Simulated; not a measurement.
Reaction (formal exchange of groups at a W–C bond): `[CH3][W](=[O])(=[O])[F]` + `N/C=C(\N)F` → `[NH2][W](=[O])(=[O])[F]` + `C/C=C(\N)F`

Isolated molecules relaxed with PBE0-D4/def2-TZVP; ΔE leaves out vibrations. CCSD(T)/CBS adds triple-zeta CCSD(T) − MP2 to the extrapolated MP2 energy (def2 sets, frozen cores). Double bonds are as drawn, so ΔE can hold a change between cis and trans. Functionals use def2-TZVPP. B3LYP here is the variant with VWN-RPA as its local correlation; programs differ in this. def2 core potentials past Kr. For W outer-core shells are correlated without core-valence functions, which leaves a few kJ/mol of doubt a bond. One conformer a species, not always the lowest.

| level | ΔE (kJ/mol) |
| --- | --- |
| r2SCAN-D4 | -110.1 |
| PBE0-D4 | -105.1 |
| B3LYP-D4 | -107.5 |
| r2SCAN | -109.9 |
| HF/def2-QZVPP | -113.8 |
| MP2/def2-QZVPP | -111.8 |
| HF/CBS(def2) | -113.7 |
| CCSD/CBS(def2) | -106.7 |

(1) What does CCSD(T)/CBS give? (An estimate is asked.)

Largest T1 diagnostic among the species: 0.023, so the coupled-cluster value is less sure than usual.

## Answers

(1) The calculation gave: -106.5 kJ/mol. The listed levels differ from it by -3.6, 1.4, -1.0, -3.4, -7.3, -5.3, -7.2, -0.2 kJ/mol.

From PBE to PBE0 (25 % exact exchange), in def2-TZVPP and without D4, ΔE moves by −3.4 kJ/mol.

CCSD(T)/CBS has its own doubt, a few kJ/mol and more with outer-core shells, so smaller differences from it don't rank the levels.

Wall-clock times of runs on species here (7 to 11 atoms): PBE0-D4/def2-TZVPP single point (4 runs), 1.4 to 2.4 s each; r2SCAN-D4/def2-TZVPP single point (4 runs), 2.4 to 3.1 s each; PBE0-D4/def2-TZVP relaxation (4 runs), 13 to 19 s each; CCSD(T)/def2-TZVPP single point (4 runs), 80 s to 1.7 min each. They ran on 4 threads of Arm Neoverse V2 or Intel Xeon Platinum 8488C (where recorded). Some hosts were shared with other jobs. The program was a development build.
